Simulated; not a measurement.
Cartesian coordinates in Å:
```
C -1.003 1.266 -0.835
C -1.032 0.483 0.476
Si 0.027 -1.051 0.480
C 1.817 -0.703 0.124
F -0.521 -2.038 -0.668
H -1.658 2.140 -0.794
H 0.003 1.625 -1.067
H -1.332 0.648 -1.674
H -2.057 0.179 0.716
H -0.707 1.115 1.311
H -0.119 -1.776 1.771
H 1.942 -0.216 -0.846
H 2.240 -0.045 0.890
H 2.399 -1.627 0.117
```

The species carries charge 0 and has multiplicity 1.

Q: List the ωB97M-V/def2-TZVPP orbital energies in eV (the Gaussian-basis code of the program). (Best estimate.)

A: Computed: Occupied: -1807.30, -676.93, -281.33, -281.13, -280.98, -148.28, -102.45, -102.37, -102.35, -35.46, -24.08, -22.39, -20.17, -17.34, -15.30, -15.18, -14.96, -14.43, -13.98, -13.68, -13.51, -12.86, -12.26, -11.16, -10.58. Lowest empty: 2.39, 2.70, 2.93, 3.68, 4.07, 4.20, 4.67, 4.92.

Wall-clock times of runs on this molecule (14 atoms): B97M-V/def2-TZVPP single point, 3 s; wB97M-V/def2-TZVPP single point, 4.3 s. They ran on 4 threads of AMD EPYC 9R45. The hosts were shared with other jobs. The program was a development build.
